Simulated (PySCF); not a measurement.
A PySCF script (with the pyscf-properties extension) for the NMR shieldings of `C=C([SiH2]N)C(=O)CC#N`, C5H8N2OSi, on a GFN2-xTB geometry:

```python
import basis_set_exchange as bse
import numpy as np
from pyscf import gto, dft
from pyscf.prop import nmr

atoms = """
C     0.390347   -1.664834    1.391574
C     0.273512   -0.972218    0.267025
Si    1.685887    0.074052   -0.451191
N     1.098584    1.694067   -0.510079
C    -0.965174   -1.032662   -0.522883
O    -1.350324   -2.001648   -1.126441
C    -1.735808    0.294766   -0.582246
C    -1.719647    0.976178    0.679015
N    -1.697087    1.514486    1.687957
H     1.295013   -1.643569    1.976597
H    -0.415798   -2.266016    1.784840
H     1.932930   -0.280221   -1.848538
H     2.854659   -0.187749    0.394903
H     0.663817    2.083515    0.313915
H     1.682922    2.393031   -0.940459
H    -2.763956    0.106093   -0.899719
H    -1.236874    0.924758   -1.325257
"""
names = dict.fromkeys(["C", "Si", "N", "O", "H"], "pcSseg-1")
basis = {el: gto.basis.parse(bse.get_basis(n, elements=[el], fmt="nwchem")) for el, n in names.items()}
mol = gto.M(atom=atoms, basis=basis, charge=0, verbose=0)
mf = dft.RKS(mol, xc="PBE0")
mf.grids.level = 2
mf.grids.alignment = dft.numint.BLKSIZE   # the property module wants whole blocks of grid points
mf.conv_tol = 1e-9
mf.kernel()

calc = nmr.RKS(mf)   # GIAO
C = mf.mo_coeff
Co = C[:, mf.mo_occ > 0]
resp = mf.gen_response(singlet=True, hermi=2)
def vind(x):   # induced exchange potential for any number of trial vectors
    d = np.einsum("pi,xij,qj->xpq", C, 2 * x.reshape(-1, C.shape[1], Co.shape[1]), Co, optimize=True)
    return np.einsum("xpq,pi,qj->xij", resp(d - d.transpose(0, 2, 1)), C, Co, optimize=True).ravel()
mo1, _ = nmr.rhf.solve_mo1(calc, with_cphf=vind)
sigma = calc.kernel(mo1)
for i, s in enumerate(sigma):   # ppm
    print("%2d %-2s %9.2f" % (i, mol.atom_pure_symbol(i), np.trace(s) / 3))
```

Problem. What does it print?

Solution. 
```
 0 C      43.96
 1 C      28.62
 2 Si    380.26
 3 N     254.22
 4 C     -18.81
 5 O    -343.72
 6 C     150.43
 7 C      63.36
 8 N     -42.14
 9 H      25.42
10 H      25.21
11 H      26.74
12 H      26.58
13 H      30.35
14 H      31.45
15 H      28.58
16 H      27.41
```

These numbers come from an equivalent density-fitted implementation of the same equations, which agrees with the script to about 0.01 ppm for H and up to a few tenths of a ppm for heavy atoms, so last digits may differ.

Size and cost of the density-fitted run: 200 basis functions, 66 s wall time on 1 thread of an Arm Neoverse N1, shared host; peak memory 0.82 GiB.
